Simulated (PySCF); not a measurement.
## ¹⁷O shieldings along a series

GIAO PBE0/pcSseg-1 on GFN2-xTB geometries (PySCF 2.14.0 with density-fitted response routines, gas phase, non-relativistic):

```csv
SMILES,IAO charge (e) of O,σ(O) (ppm)
FC(F)(F)S/C=C/O[SiH3],-0.563,225.6
[SiH3]O/C=C\c1cccs1,-0.579,234.9
[SiH3]O/C=C\C1CC1,-0.596,255.1
CS/C=C/O[SiH3],-0.585,250.0
FC(F)=C(F)/C=C\O[SiH3],-0.565,235.9
[SiH3]O/C=C/Cl,-0.580,251.7
[SiH3]O/C=C\CCl,-0.588,247.9
```

**Question.** Fit σ(O) as a line in the IAO charge of O. How well does it hold?

**Answer.** σ = -215.2 − 790.8 x, with x in e; correlation -0.87, rms deviation 5.0 ppm, largest 8.2 ppm at `[SiH3]O/C=C/Cl`. A charge says how many electrons sit at the atom, not how easily they circulate, so such a line holds only within like compounds.

**Question.** A further member, `[SiH3]O/C=C/c1ccncc1`, has x = -0.574. What does the line predict, and what does the calculation give?

**Answer.** The line gives 238.7 ppm; the calculation 238.5 ppm, a difference of -0.2 ppm, within the usual scatter of the fit.

Cost: 8 timed runs behind this (PBE0/pcSseg-1 NMR shielding; inputs of 10 to 19 atoms) took 18 to 85 s of wall time each (median 53 s), on one thread of Arm Neoverse N1. The hosts were shared, so the times are rough.
